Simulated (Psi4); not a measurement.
Cl5Mo (SMILES [Cl][Mo]([Cl])([Cl])([Cl])[Cl]), doublet, at a GFN2-xTB geometry (such geometries of metal compounds can be far from the true shape) (core potentials on Mo).

Here is a job for Psi4.
```
memory 2 GB

molecule mol {
0 2
Mo    0.009243   -0.075487   -0.045030
Cl    1.901611   -0.159479   -1.129223
Cl    1.036312   -1.049119    1.838865
Cl   -1.022186    0.933754   -1.907684
Cl   -1.711183   -1.395689    0.201517
Cl   -0.227391    1.857031    1.107776
}

set {
  basis def2-svp
  reference uks
}

energy('svwn')
print_variables()
```

What does this run give for the number of basis functions, <S^2>, total energy?


```
Property                          Result
-------------------------  -------------
number of basis functions            121
<S^2>                              0.753
total energy               -2363.1709 Eh
```

These values belong to the state on which the SCF converged, which isn't shown to be the lowest.
